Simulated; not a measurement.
Program: an electronic-structure code.

Input file:

```yaml
crystal:
  periodic: [false, false, false]
  atoms:
    - { symbol: W, position_ang: [0.250472, 0.0, -0.080003] }
    - { symbol: F, position_ang: [0.796601, 0.0, 1.80907] }
    - { symbol: Cl, position_ang: [2.568829, 0.0, -0.199426] }
    - { symbol: Cl, position_ang: [-0.307436, 2.209975, 0.036114] }
    - { symbol: H, position_ang: [-1.094552, 0.0, 0.953448] }
    - { symbol: Cl, position_ang: [-0.307436, -2.209975, 0.036114] }
    - { symbol: Cl, position_ang: [-0.339004, 0.0, -2.295781] }
    - { symbol: F, position_ang: [-0.897475, 0.0, 2.990463] }
magnetization:
  spin_polarized: true
  initial_magnetization: 1
basis:
  gaussian: { orbitals: def2-SVP }
hamiltonian:
  xc: pbe
neb:
  order_check: false
  images: 3
  f_tol: 0.03
  max_iterations: 8
  climbing: true
  final_atoms:
    - { symbol: W, position_ang: [0.52999528, -0.40834917, 0.52944293] }
    - { symbol: F, position_ang: [0.4882823, 0.55164218, 2.13070263] }
    - { symbol: Cl, position_ang: [2.66339706, 0.46494291, 0.19928807] }
    - { symbol: Cl, position_ang: [-0.8094342, 1.97905133, -0.08758877] }
    - { symbol: H, position_ang: [-1.86184737, 1.2703852, 0.27913142] }
    - { symbol: Cl, position_ang: [-1.70969929, -1.02472397, 1.04215619] }
    - { symbol: Cl, position_ang: [0.18868226, -0.71723929, -1.71628592] }
    - { symbol: F, position_ang: [1.18062295, -2.11570918, 0.87315245] }
  initial_path:
    images:
      - { positions_ang: [[0.250472, 0.0, -0.080003], [0.796601, 0.0, 1.80907], [2.568829, 0.0, -0.199426], [-0.307436, 2.209975, 0.036114], [-1.094552, 0.0, 0.953448], [-0.307436, -2.209975, 0.036114], [-0.339004, 0.0, -2.295781], [-0.897475, 0.0, 2.990463]] }
      - { positions_ang: [[0.11441487, 0.0, -0.03746671], [0.44372677, 0.0, 1.95556215], [2.46687753, 0.0, -0.1611931], [-0.16453913, 2.2999875, 0.02059179], [-1.4168623, 0.0, 0.52532809], [-0.16453913, -2.2999875, 0.02059179], [-0.24433803, 0.0, -2.33863987], [-0.36474159, 0.0, 3.26522484]] }
      - { positions_ang: [[-0.02164226, 0.0, 0.00506959], [0.09085254, 0.0, 2.10205431], [2.36492607, 0.0, -0.12296021], [-0.02164226, 2.39, 0.00506959], [-1.7391726, 0.0, 0.09720818], [-0.02164226, -2.39, 0.00506959], [-0.14967205, 0.0, -2.38149874], [0.16799183, 0.0, 3.53998669]] }
      - { positions_ang: [[0.25417651, -0.20417459, 0.26725626], [0.28956742, 0.27582109, 2.11637847], [2.51416156, 0.23247145, 0.03816393], [-0.41553823, 2.18452567, -0.04125959], [-1.80050998, 0.6351926, 0.1881698], [-0.86567078, -1.70736199, 0.52361289], [0.0195051, -0.35861965, -2.04889233], [0.67430739, -1.05785459, 2.20656957]] }
      - { positions_ang: [[0.52999528, -0.40834917, 0.52944293], [0.4882823, 0.55164218, 2.13070263], [2.66339706, 0.46494291, 0.19928807], [-0.8094342, 1.97905133, -0.08758877], [-1.86184737, 1.2703852, 0.27913142], [-1.70969929, -1.02472397, 1.04215619], [0.18868226, -0.71723929, -1.71628592], [1.18062295, -2.11570918, 0.87315245]] }
  n_images: 5
```

Launched with:

```bash
$ dft run input.yaml --threads 4 --pin off --max-ram 5120MiB --backend cpu --events-out ev --progress --plain --runs-dir out
```

Task: Does this input run?

Result: The program refused the input.

```
Error: YAML parse error: error: line 41 column 3: unknown field `n_images`, expected one of images, spring, climbing, order_check, relax_end_points, f_tol, exx_force_gate, max_iterations, max_displacement, density_extrapolation, optimiser, initial_path, freeze_fraction, magnetization_jump, magnetization_bend, levels_near_fermi, parallel_images, constraints, final_atoms
  --> <input>:41:3
   |
39 |       - { positions_ang: [[0.25417651, -0.20417459, 0.26725626], [0…
40 |       - { positions_ang: [[0.52999528, -0.40834917, 0.52944293], [0…
41 |   n_images: 5
   |   ^ unknown field `n_images`, expected one of images, spring, climbing, order_check, relax_end_points, f_tol, exx_force_gate, max_iterations, max_displacement, density_extrapolation, optimiser, initial_path, freeze_fraction, magnetization_jump, magnetization_bend, levels_near_fermi, parallel_images, constraints, final_atoms
```

The PBE/def2-SVP path search behind this (8 atoms in its input) lasted 0.02 s of wall time on 4 threads of Arm Neoverse V1. The host was shared with other jobs. The program was a development build.
